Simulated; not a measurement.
Species: 3,4-difluoro-2H-oxete, C3H2F2O, net charge 0, singlet state. 
Geometry from a B3LYP-D3(BJ)/def2-TZVP optimisation:
```xyz
8

F      0.3162     1.9561     0.2651
C     -0.1072     0.7109     0.0928
C      0.4181    -0.4980    -0.0596
F      1.5755    -1.0970    -0.1210
O     -0.7465    -1.2218    -0.1743
C     -1.4652     0.0739    -0.0133
H     -2.0781     0.0420     0.8852
H     -2.0498     0.2804    -0.9075
```
Charge 0, spin multiplicity 1.

Basis-set convergence of Hartree-Fock and CCSD correlation energies (hartree) with the program. Cores are frozen in the correlated levels unless marked. Spin-orbit coupling is left out. Non-relativistic.

| basis | functions | E(HF) | E(corr, CCSD) |
|---|---|---|---|
| aug-cc-pVDZ | 156 | -388.44932 | -1.01831 |
| aug-cc-pVTZ | 322 | … | … |

Q: Fill in the missing entries.

A: 
- aug-cc-pVTZ, E(HF): -388.55165
- aug-cc-pVTZ, E(corr, CCSD): -1.23242
